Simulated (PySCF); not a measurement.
Geometry:
```
atom   x (Å)   y (Å)   z (Å)
 Ru1   0.102  -0.006   0.096
  I2   0.028   0.020   2.838
  C3   0.217  -0.025  -1.806
  O4   0.273  -0.037  -2.940
  I5   2.845  -0.020   0.024
  C6  -1.800   0.000   0.209
  O7  -2.935   0.003   0.264
  C8   0.282   1.939   0.256
  O9   0.415   3.055   0.375
 C10   0.272  -1.950   0.288
 O11   0.399  -3.065   0.426
```

Geometry: PBE0-D3(BJ)/def2-SVP; GIAO shifts from PySCF, gas phase, scalar relativity only through the core potential, averaged over equivalent atoms.

At PBE0/pcSseg-1 (def2-TZVP on I, def2-TZVP on Ru) (276 basis functions, 2.2 min wall time on 1 thread of an Arm Neoverse V1, shared host):
```json
{"atoms": "C8/C10", "δ (ppm)": "211.6"}
{"atoms": "C3/C6", "δ (ppm)": "205.6"}
{"atoms": "O9/O11", "δ (ppm)": "435.4"}
{"atoms": "O4/O7", "δ (ppm)": "411.3"}
```

Referencing at the same level of theory: 13C (σref 184.41) against TMS; 17O (σref 334.56) vs H2O.

Question: Predict the values at wB97X-D/pcSseg-1 (def2-TZVP on I, def2-TZVP on Ru) on the same geometry.

Answer: 
| atoms | δ at wB97X-D/pcSseg-1 (def2-TZVP on I, def2-TZVP on Ru) | change |
| --- | --- | --- |
| C8/C10 | 213.6 | +2.0 |
| C3/C6 | 210.4 | +4.8 |
| O9/O11 | 435.9 | +0.5 |
| O4/O7 | 417.0 | +5.7 |

Chemical shifts δ = σref − σ; 13C (σ = 184.54 ppm) vs TMS; 17O (σ = 333.19 ppm) vs H2O, all at this level.

The largest change is at O4/O7 (oxygen bonded to C). Cost: 276 basis functions, 2.4 min wall time on 1 thread of an Arm Neoverse V1, shared host.

I, Ru is described by an effective core potential, so it has no shielding of its own here; spin–orbit effects on the atoms bonded to it, which can be large, are absent, and the values of these neighbours are rough. Unscaled 17O shifts of doubly bonded oxygen tend to come out too high, by tens of ppm or more. Experimental scales use liquid or dissolved standards, which lie at an offset from isolated H2O (liquid H2O: subtract about 36 ppm).
